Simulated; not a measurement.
The numbers below are computed, except where a source is named.
Ar15+, 3 electrons, occupied as [He] 3s1 (not the ground configuration). Level of theory: Dirac Kohn-Sham, PBE, spin-unpolarised, spherical densities, point nucleus (a radial shooting solver on a logarithmic mesh with Libxc functionals).

Normalised radial functions P(r) = r R(r) (large component), r in bohr:

r	2s1/2	2p1/2
0.003883	0.1883	0.0043
0.004309	0.2071	0.0052
0.004819	0.2292	0.0064
0.005348	0.2516	0.0077
0.005981	0.2779	0.0095
0.006637	0.3044	0.0115
0.007423	0.3351	0.0141
0.008303	0.3684	0.0173
0.009213	0.4014	0.0209
0.01031	0.4394	0.0257
0.01143	0.4768	0.0311
0.01279	0.5192	0.0382
0.01419	0.5602	0.0461
0.01587	0.6060	0.0565
0.01761	0.6493	0.0681
0.0197	0.6963	0.0832
0.02204	0.7426	0.1015
0.02445	0.7839	0.1218
0.02735	0.8253	0.1479
0.03035	0.8592	0.1768
0.03394	0.8890	0.2135
0.03766	0.9083	0.2536
0.04212	0.9174	0.3042
0.04674	0.9124	0.3588
0.05228	0.8895	0.4266
0.05848	0.8451	0.5045
0.06489	0.7818	0.5863
0.07258	0.6869	0.6849
0.08053	0.5720	0.7860
0.09007	0.4178	0.9044
0.09995	0.2463	1.0217
0.1118	0.0326	1.1537
0.124	-0.1895	1.2783
0.1387	-0.4483	1.4102
0.1552	-0.7184	1.5338
0.1722	-0.9688	1.6350
0.1926	-1.2245	1.7217
0.2137	-1.4353	1.7748
0.239	-1.6182	1.7952
0.2652	-1.7342	1.7750
0.2967	-1.7907	1.7080
0.3292	-1.7740	1.6039
0.3682	-1.6823	1.4505
0.4118	-1.5231	1.2632
0.457	-1.3301	1.0712
0.5111	-1.0932	0.8580
0.5672	-0.8664	0.6672
0.6344	-0.6372	0.4830
0.7039	-0.4504	0.3377
0.7873	-0.2882	0.2145
0.8736	-0.1765	0.1308
0.9771	-0.0951	0.0704
1.093	-0.0462	0.0343
1.213	-0.0214	0.0160
1.356	-0.0082	0.0062
1.505	-0.0030	0.0023
1.684	-0.0009	0.0007
1.868	-0.0002	0.0002
2.089	0.0000	0.0000
2.318	0.0000	0.0000
2.593	0.0000	0.0000

2s1/2 (empty): eigenvalue -907.29 eV, 1 radial node at r = 0.114 bohr, <r> = 0.353 bohr, 90 % of the charge inside 0.540 bohr. 2p1/2 (empty): eigenvalue -880.98 eV, 0 radial nodes, <r> = 0.300 bohr, 90 % of the charge inside 0.483 bohr.

The run behind this took 0.05 s (wall time) on one thread of Arm Neoverse N1. The host was shared, so the time is rough.
